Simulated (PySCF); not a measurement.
Computed shifts of a molecule C₃H₆BFO, PySCF with PBE0/pcSseg-1, GIAO, gas phase, equivalent atoms averaged, in ppm (number of nuclei): ¹³C: 150.0 (1), 125.8 (1), 25.7 (1). ¹H: 6.50 (1), 5.78 (1), 5.76 (1), 5.66 (1), 2.11 (2). ¹⁹F: -98.8 (1). References: ¹¹B against BF3 (σ = 88.8 ppm); ¹³C against TMS (σ = 186.3 ppm); ¹H against TMS (σ = 31.56 ppm); ¹⁹F against CFCl3 (σ = 167.2 ppm); ¹⁷O against H2O (σ = 334.2 ppm), references at their B3LYP-D3(BJ)/def2-TZVP geometries, non-relativistic. The structure is a stationary point at ωB97X-D3(BJ)/def2-SVP. Other conformers were not sampled.

### Question
Pick the molecule that these values belong to.
A) OC1CB(F)C1
B) OB1CC[C@H]1F
C) C=CCB(O)F
D) CB1OC[C@H]1F

### Answer
C, C=CCB(O)F
